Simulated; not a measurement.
Gas-phase electronic energies from the program, PBE0-D4/def2-TZVP geometries. CBS: MP2 limit from def2 TZ/QZ plus the TZ coupled-cluster correction, frozen cores. This one scheme is used for every species. Functionals use def2-TZVPP. B3LYP here is the variant with VWN-RPA as its local correlation; programs differ in this. For Se outer-core shells are correlated without core-valence functions, which leaves a few kJ/mol of doubt a bond. Scalar relativity is left out up to krypton. Each species was taken in one conformer, which may not be the lowest.

Reaction (cleavage of the Si–B bond): `SB[SiH2][SeH]` + CH₃SH → `CS[SiH2][SeH]` + `BS`

Question: Is it downhill or uphill in electronic energy at CCSD(T)/CBS, and by how much? (An estimate is asked.)

Answer: The calculation gave: Downhill: ΔE = -17.0 kcal/mol.

Question: What do these levels give: PBE0-D4, B3LYP-D4, ωB97X-V, PBE, r2SCAN, PBE0, HF/def2-TZVPP, CCSD/def2-TZVPP, HF/def2-QZVPP, MP2/def2-QZVPP, SCS-MP2/def2-QZVPP, HF/CBS(def2)? (Estimate.)

Answer: Computed: PBE0-D4 -16.1, B3LYP-D4 -16.8, ωB97X-V -16.6, PBE -15.3, r2SCAN -16.9, PBE0 -15.9, HF/def2-TZVPP -17.9, CCSD/def2-TZVPP -16.1, HF/def2-QZVPP -18.0, MP2/def2-QZVPP -18.8, SCS-MP2/def2-QZVPP -18.2, HF/CBS(def2) -18.0 kcal/mol.

Largest T1 diagnostic among the species: 0.015.

Wall-clock times of runs on species here (5 to 10 atoms): PBE0-D4/def2-TZVPP single point (4 runs), 0.35 to 4.2 s each; CCSD(T)/def2-TZVPP single point (4 runs), 1.4 s to 3.1 min each. They ran on 2 to 4 threads of various AMD EPYC, Arm Neoverse and Intel Xeon processors. The hosts were shared, so the times are rough. The program was a development build.
